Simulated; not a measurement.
All-electron atom: Bh+ in [Hg] 5f14 6p5.5 6d4 7s2 7p0.5 (fractional occupations, a model configuration). All-electron calculation, Dirac Kohn-Sham, LDA (Slater exchange, Perdew-Zunger correlation), spin-unpolarised, spherical densities, point nucleus; open shells fill j = l - 1/2 first. Program: a radial shooting solver on a logarithmic mesh with Libxc functionals.

Normalised radial functions P(r) = r R(r) (large component), r in bohr:

r,6d3/2,6d5/2
0.001245,0.0001,0.0000
0.001715,0.0002,0.0000
0.002381,0.0004,0.0001
0.003279,0.0008,0.0003
0.004552,0.0016,0.0007
0.006268,0.0032,0.0016
0.008701,0.0067,0.0039
0.01198,0.0136,0.0088
0.01663,0.0275,0.0194
0.02291,0.0519,0.0394
0.0318,0.0921,0.0746
0.04379,0.1430,0.1226
0.06079,0.1844,0.1682
0.08372,0.1648,0.1643
0.1162,0.0328,0.0565
0.16,-0.1664,-0.1314
0.2222,-0.2499,-0.2391
0.306,-0.0406,-0.0765
0.4247,0.3051,0.2562
0.5849,0.3319,0.3364
0.812,-0.0985,-0.0243
1.118,-0.5980,-0.5107
1.552,-0.8059,-0.7658
2.138,-0.6745,-0.6920
2.968,-0.3924,-0.4380
4.087,-0.1590,-0.1960
5.673,-0.0384,-0.0538
7.813,-0.0050,-0.0083
10.85,-0.0003,-0.0005

6d3/2: eigenvalue -15.347 eV, 3 radial nodes at r = 0.123, 0.318, 0.765 bohr, <r> = 1.94 bohr, 90 % of the charge inside 2.94 bohr. 6d5/2 (empty): eigenvalue -13.396 eV, 3 radial nodes at r = 0.129, 0.331, 0.799 bohr, <r> = 2.08 bohr, 90 % of the charge inside 3.16 bohr.

Run time: the run behind this took 0.28 s on one thread (processor not recorded).
